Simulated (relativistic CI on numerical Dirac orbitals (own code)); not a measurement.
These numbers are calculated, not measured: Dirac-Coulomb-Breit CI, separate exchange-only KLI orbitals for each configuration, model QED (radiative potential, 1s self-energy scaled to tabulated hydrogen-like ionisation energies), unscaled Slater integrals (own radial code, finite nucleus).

The strongest absorption lines from the ground level of an ion, among the configurations computed and to levels below about 6330 eV (vacuum wavelength in Å, gf): 2.5800 (0.57), 2.9104 (0.062), 3.0236 (1.7), 3.0748 (0.12), 3.5494 (0.38), 11.115 (0.74), 23.553 (0.52), 40.188 (0.013).

**Question.** Which ion is it?
A. Fr⁶⁹⁺
B. Tl⁶³⁺
C. Re⁵⁷⁺
D. Es⁸¹⁺

**Answer.** A. Fr⁶⁹⁺ has 18 electrons and the ground level 3s2 3p6 1S_0; the strongest line goes to 3s2 3p5 4d 1P°_1. The pattern of lines fixes the number of electrons, and along that sequence the line energies rise steadily with the charge (about as its square where n changes within one kind of shell, about linearly where n is kept but much faster in heavy ions where fine structure, which grows about as Z⁴, sets the gap, and irregularly where shells cross), which fixes Z. Configurations outside the model, such as inner-shell arrays, can give stronger lines. At this charge energies of transitions that change n are usually good to better than 1 %, and those within a shell (Δn = 0) to a few per cent.

LS names give the leading component of a level, which can be under half, so a name can repeat, a term be missing and a line seem to break the LS rules.

Cost: the calculation behind this took 2.5 s of wall time on one thread of Arm Neoverse N1. The host was shared, so the time is rough.
